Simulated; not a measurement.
Reactions of C2H5GaS, SMILES `[CH3][Ga]1[CH2][S]1`.

Isolated molecules relaxed with PBE0-D4/def2-TZVP; ΔE leaves out vibrations. CCSD(T)/CBS adds triple-zeta CCSD(T) − MP2 to the extrapolated MP2 energy (def2 sets, frozen cores). This one scheme is used for every species, atoms too. DFT in def2-TZVPP. No spin–orbit coupling; open shells (•) take unrestricted orbitals. Spin–orbit coupling would lower the free atoms: a little for C, S; clearly for Ga. For Ga outer-core shells are correlated without core-valence functions, so the limit isn't a true one: a few kJ/mol of doubt a bond, and 10 to 20 or more in all where bonds break to atoms. Scalar relativity is left out up to krypton. Each species was taken in one conformer, which may not be the lowest.

```
                                                          reaction  CCSD(T)/CBS(def2) (kJ/mol)
`[CH3][Ga]1[CH2][S]1` + `C=C(N)O` → `C=C(O)NC` + `[CH2]1[S][GaH]1`                          68
              `[CH3][Ga]1[CH2][S]1` + H₂ → `[CH2]1[S][GaH]1` + CH₄                           ?
                    `[CH3][Ga]1[CH2][S]1` → 2 C• + Ga• + 5 H• + S•                        3094
          `[CH3][Ga]1[CH2][S]1` + H₂O → `[OH][Ga]1[CH2][S]1` + CH₄                         -34
 `[CH3][Ga]1[CH2][S]1` + `O[SiH3]` → `O[SiH2][Ga]1[CH2][S]1` + CH₄                         -36
     `[CH3][Ga]1[CH2][S]1` → `[CH2]` (triplet) + `[CH2]1[S][GaH]1`                           ?
        `[CH3][Ga]1[CH2][S]1` + `CCO` → `CCOC` + `[CH2]1[S][GaH]1`                          83
```

Task: Fill in the missing values. (Estimate.)

Result: the program gave: `[CH3][Ga]1[CH2][S]1` + H₂ → `[CH2]1[S][GaH]1` + CH₄: -23.9 kJ/mol; `[CH3][Ga]1[CH2][S]1` → `[CH2]` (triplet) + `[CH2]1[S][GaH]1`: +479.2 kJ/mol.

Largest T1 diagnostic: 0.015, for `O[SiH2][Ga]1[CH2][S]1`.

Wall-clock times of runs on species here (2 to 12 atoms): PBE0-D4/def2-TZVPP single point (13 runs), 0.05 to 6 s each; PBE0-D4/def2-TZVP vibrational analysis (13 runs), 0.15 s to 5.2 min each. They ran on 2 to 4 threads of various AMD EPYC and Arm Neoverse processors (where recorded). Some hosts were shared, so the times are rough. The program was a development build.
